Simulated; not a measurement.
CH$_{3}$FOTe (`OC(F)[TeH]`). The species carries charge 0 and has multiplicity 1. Te: def2 effective core potential.

```xyz
7

O     1.1293    1.0154   -0.3040
C     0.4494   -0.0289    0.2376
F     0.6447   -1.1799   -0.4767
Te   -1.7059    0.3812    0.3018
H     0.7555    1.2213   -1.1695
H     0.8244   -0.1876    1.2473
H    -2.0974   -1.2215    0.1633
```

(1) List the harmonic frequencies (cm⁻¹, unscaled) at PBE0-D4/def2-TZVP. (An estimate is asked.)

(2) Is this a minimum?

(3) Give the ideal-gas thermochemistry at 298.15 K and 1 bar (rigid rotor, harmonic oscillator; point group C1, symmetry number 1).

(4) And at 400, 500, 600, 800 and 1000 K?

## Answers

(1) Computed: 132, 236, 253, 455, 555, 611, 633, 1034, 1153, 1206, 1330, 1422, 2166, 3139, 3803.

(2) Yes, all 15 modes are real.

(3) Zero-point energy 108.4 kJ/mol; H(298) − E = 124.9 kJ/mol; entropy 321.8 J/(mol·K), of which translation 173.5, rotation 111.5, vibration 36.9; G(298) − E = 29.0 kJ/mol.

(4) 
```tsv
T (K)	H − E (kJ/mol)	S (J/mol/K)	G − E (kJ/mol)
400	133.6	346.8	-5.1
500	143.2	368.3	-40.9
600	153.8	387.5	-78.7
800	176.8	420.5	-159.6
1000	201.7	448.3	-246.6
```

Wall times of runs on this molecule (7 atoms): PBE0-D4/def2-TZVP relaxation, 24 s; PBE0-D4/def2-TZVP vibrational analysis, 65 s. They ran on 2 threads of AMD EPYC 9R14. The hosts were shared, so the times are rough. The program was a development build.
